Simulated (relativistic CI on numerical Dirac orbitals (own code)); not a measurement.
Calculated at this level of theory: Dirac-Coulomb-Breit CI, KLI orbitals optimised for each configuration, model QED, unscaled Slater integrals (own radial code, finite nucleus).

Configuration list (outside the closed core [Ne]): 3s2 3p6 3d9, 3s2 3p5 3d10, 3s 3p6 3d10, 3s2 3p6 3d8 4s, 3s2 3p6 3d8 4p, 3s2 3p6 3d8 4d, 3s2 3p4 3d10 4s, 3s2 3p5 3d9 4s, 3s2 3p6 3d8 4f, 3s2 3p6 3d7 4s2, 3s2 3p4 3d10 4p, 3s2 3p5 3d9 4p, 3s2 3p4 3d10 4d, 3s2 3p6 3d7 4s 4p, 3s 3p5 3d10 4s, 3s2 3p6 3d7 4s 4d, 3s2 3p5 3d9 4d, 3s2 3p6 3d8 5s, 3s2 3p6 3d7 4p2, 3s2 3p5 3d8 4s2, 3s2 3p5 3d9 4f, 3s2 3p6 3d8 5p, 3s 3p5 3d10 4p, 3s2 3p6 3d7 4p 4d, 3s 3p6 3d9 4s, 3s2 3p6 3d8 5d, 3s2 3p5 3d8 4s 4p, 3s2 3p6 3d8 5f, 3s 3p5 3d10 4d, 3s2 3p6 3d8 5g, 3s2 3p6 3d7 4d2, 3s2 3p5 3d8 4s 4d, 3s2 3p5 3d8 4p2, 3s 3p6 3d9 4p, 3p6 3d10 4s, 3s2 3p4 3d9 4s2. Levels of other configurations are missing.

At this charge energies of transitions that change n are usually good to better than 1 %, and those within a shell (Δn = 0) to a few per cent.

Outline of the computed level scheme of Mt LXXXIII. Lowest level of each configuration: 3s2 3p6 3d9 2D_5/2 at 0.00 eV; 3s2 3p5 3d10 2P°_3/2 at 1073.69 eV; 3s2 3p6 3d8 4s 4F_9/2 at 3841.98 eV; 3s 3p6 3d10 2S_1/2 at 3873.08 eV; 3s2 3p6 3d8 4p 4D°_7/2 at 4035.08 eV; 3s2 3p5 3d9 4s 4F°_9/2 at 4875.27 eV.

Some strong electric-dipole decays among the lowest 45 levels: 3s2 3p6 3d8 4p 2D°_5/2 → 3s2 3p6 3d9 2D_5/2 (2.5e+14 s⁻¹); 3s2 3p5 3d9 4s 2F°_7/2 → 3s2 3p6 3d9 2D_5/2 (2.2e+14 s⁻¹); 3s 3p6 3d10 2S_1/2 → 3s2 3p5 3d10 2P°_3/2 (1.8e+14 s⁻¹); 3s2 3p5 3d9 4s 2D°_3/2 → 3s2 3p6 3d9 2D_5/2 (1.7e+14 s⁻¹); 3s2 3p5 3d10 2P°_1/2 → 3s2 3p6 3d9 2D_3/2 (1.7e+14 s⁻¹); 3s2 3p6 3d8 4p 2D°_3/2 → 3s2 3p6 3d9 2D_3/2 (1.1e+14 s⁻¹); 3s2 3p6 3d8 4p 2F°_7/2 → 3s2 3p6 3d9 2D_5/2 (7.0e+13 s⁻¹); 3s2 3p6 3d8 4p 4D°_3/2 → 3s2 3p6 3d9 2D_5/2 (6.3e+13 s⁻¹).

LS names give the leading component of a level, which can be under half, so a name can repeat, a term be missing and a line seem to break the LS rules.

Run time: the run behind this needed 6.2 s of wall time on one thread (processor not recorded).
